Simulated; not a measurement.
```yaml
crystal:
  periodic: [false, false, false]
  atoms:
    - {symbol: C, position_ang: [-1.625949, -1.502662, -1.097324]}
    - {symbol: C, position_ang: [0.257060, 0.204901, -0.605482]}
    - {symbol: C, position_ang: [1.109628, 0.999541, 1.485145]}
    - {symbol: O, position_ang: [0.489855, 0.467832, 3.668559]}
    - {symbol: Al, position_ang: [2.638224, 2.348329, -1.006982]}
    - {symbol: H, position_ang: [-2.501097, -2.153864, 0.467969]}
    - {symbol: H, position_ang: [-0.940307, -3.011157, -2.029831]}
    - {symbol: H, position_ang: [-2.960437, -0.735441, -2.212233]}
    - {symbol: H, position_ang: [-0.756566, -0.660558, 3.640184]}
    - {symbol: H, position_ang: [4.434066, 3.954237, -2.304962]}
basis:
  gaussian: {orbitals: aug-cc-pVDZ}
hamiltonian: {xc: {name: PBE0-DH}}
output: {forces: true}
```

```sh
$ dft run in.yaml --threads 2 --pin off --events-out ev --progress --plain --max-ram 4352MiB
```

Output, abridged:

```
Functional definition: PBE0-DH
1629 factors; integrals over basis functions are off by at most 8.9e-4 eV
mean field evaluation 1: about -11772.8129 eV, gradient 6.8e1 eV
mean field evaluation 2: about -11772.8193 eV, gradient 6.8e1 eV
mean field evaluation 4: about -11780.8555 eV, gradient 4.0e1 eV
mean field evaluation 8: about -11786.7001 eV, gradient 7.6e0 eV
mean field evaluation 16: about -11786.9634 eV, gradient 7.5e-2 eV
mean field evaluation 32: about -11786.9636 eV, gradient 1.7e-4 eV
mean field -11786.96358302 eV, -433.1629221850 hartree, gradient 4.2e-6 eV, S^2 0.000000; 4 other end points of the search recorded, 0 dependent functions left out; unrestricted orbitals would lower it
9 core orbitals not correlated: weight in the atoms' cores, before any rotation towards them, 1.000 or more for the frozen orbitals, at most 0.000 for the correlated occupied ones
reference -11786.96363580 eV, -433.1629241249 hartree; 13, 13 occupied and 142, 142 virtual orbitals, 1629 factors
second order -34.27003259 eV of doubles, -0.00000000 eV of singles
Total energy: -11791.24738988 eV, -433.3203491835 hartree
Atom 0 at    -1.625949    -1.502662    -1.097324 Å, force    -1.471910    -1.339730    -0.141739 eV/Å
Atom 1 at     0.257060     0.204901    -0.605482 Å, force    -0.506138    -0.443988     1.325207 eV/Å
Atom 2 at     1.109628     0.999541     1.485145 Å, force    -1.558001    -1.394302     0.814744 eV/Å
Atom 3 at     0.489855     0.467832     3.668559 Å, force    -2.944673    -2.705711    -3.042935 eV/Å
Atom 4 at     2.638224     2.348329    -1.006982 Å, force     0.862165     0.771235    -0.573040 eV/Å
Atom 5 at    -2.501097    -2.153864     0.467969 Å, force     1.690833     1.245109    -3.163526 eV/Å
Atom 6 at    -0.940307    -3.011157    -2.029831 Å, force    -1.356415     3.035728     1.862167 eV/Å
Atom 7 at    -2.960437    -0.735441    -2.212233 Å, force     2.697408    -1.520293     2.229994 eV/Å
Atom 8 at    -0.756566    -0.660558     3.640184 Å, force     3.715932     3.361873    -0.107046 eV/Å
Atom 9 at     4.434066     3.954237    -2.304962 Å, force    -1.129201    -1.009920     0.796174 eV/Å
Dipole moment:    -0.094394    -0.090906    -0.383087 e Å
```

(1) Something in this input is off. What?

## Answers

(1) The coordinates are in bohr but typed as ångström. Self-consistency was reached. The result belongs to that input, not to the molecule as meant.
